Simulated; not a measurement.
Program: an electronic-structure code.

input.yaml

```yaml
crystal:
  periodic: [false, false, false]
  atoms:
    - { symbol: B, position_ang: [-0.010998, -0.027566, 0.026627] }
    - { symbol: O, position_ang: [-0.001635, -0.113985, 1.366071] }
    - { symbol: H, position_ang: [-0.884471, -0.172593, 1.744641] }
    - { symbol: F, position_ang: [1.127756, 0.05843, -0.629689] }
    - { symbol: F, position_ang: [-1.140151, -0.025686, -0.670549] }
basis:
  gaussian: { orbitals: def2-SVP }
hamiltonian:
  xc: pbe0
  dispersion: d4
md:
  timestep: 0.5
  n_steps: 25
  ensemble: nvt_langevin
  temperature: 700.0
  initial_velocities: maxwell_boltzmann
  seed: 475623
  friction: 0.01
  masses: [{ species: B, mass: 0.0 }]
```

Run as:

```bash
$ dft run input.yaml --threads 1 --pin off --max-ram 2048MiB --backend cpu --events-out ev --progress --plain --runs-dir out
```

Problem. Does this input run?

Solution. The program refused the input.

```
Error: invalid value for `md.masses[].mass`: must be finite and > 0; got 0 u
```

Cost: the PBE0-D4/def2-SVP dynamics run behind this (5 atoms in its input) lasted 0.02 s of wall time on one thread of AMD EPYC 9R45 (Zen 5). The host was shared, so the time is rough. The program was a development build.
